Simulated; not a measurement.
The numbers below are computed, except where a source is named.
Hs, configuration [Rn] 5f14 6d7 7s1 (not the ground configuration). Code: a radial shooting solver on a logarithmic mesh with Libxc functionals. Model: scalar-relativistic Kohn-Sham, PBE, spin-polarised, spherical densities, finite nucleus; open shells are filled with parallel spins first (spin-orbit coupling, left out, can overturn this in heavy ions); Fermi nuclear charge, rms radius 5.97 fm (estimated from 0.836 A^(1/3) + 0.57 fm).

Radial electron density D(r) = 4 pi r^2 rho(r):

r (bohr)   D(r) (e/bohr)   spin D(r)
0.0005464          28.02    0.000851
0.0007464          39.86     0.00119
0.001028           56.02     0.00163
0.001404           76.07     0.00214
0.001918           99.95     0.00266
0.002642           126.4     0.00307
0.003609           149.8     0.00311
0.004971           164.9     0.00250
0.006791           165.3     0.00116
0.009352           152.4   -0.000522
0.01278            141.4   -0.000988
0.01745            154.8     0.00185
0.02404            197.0     0.00982
0.03284            223.7      0.0241
0.04522            197.8      0.0517
0.06178            177.9      0.0873
0.08508            215.1      0.0717
0.1162             200.5    -0.00811
0.1588             148.5      0.0512
0.2187             170.1       0.150
0.2987             124.0      0.0173
0.4114             66.94       0.199
0.562              66.94       0.260
0.774              43.31      0.0278
1.057              23.38       0.675
1.445              12.24        1.77
1.989              5.483        1.98
2.718              2.342        1.22
3.743             0.7304       0.396
5.113             0.1405      0.0644
7.041            0.01342     0.00326
9.619          0.0006185  -0.0000846

D(r) has 5 maxima, at r = 0.00588, 0.0331, 0.0952, 0.226, 0.523 bohr, and minima at 0.0131, 0.0584, 0.164, 0.439 bohr, inside which lie 1.78, 10.54, 30.35, 63.00 electrons.

The run behind this took 0.49 s of wall time on one thread (processor not recorded).
